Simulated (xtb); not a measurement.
A geometry relaxed with GFN2-xTB (xtb), charge 0, multiplicity 3:

```xyz
5

N     -0.6923     0.1615     0.1029
Si     0.7122    -0.5975    -0.5815
Cl     2.5134    -0.0136     0.2574
H     -1.2068     0.8364    -0.4451
H     -1.3266    -0.3867     0.6663
```

Question: Write the SMILES and the bond lengths and angles.

Answer: `N[Si]Cl`
Bonds (Å): N1–Si2 1.737, N1–H4 1.010, N1–H5 1.010, Si2–Cl3 2.071. Bond angles (°): Si2–N1–H4 119.3, Si2–N1–H5 119.4, H4–N1–H5 110.2, N1–Si2–Cl3 114.9.
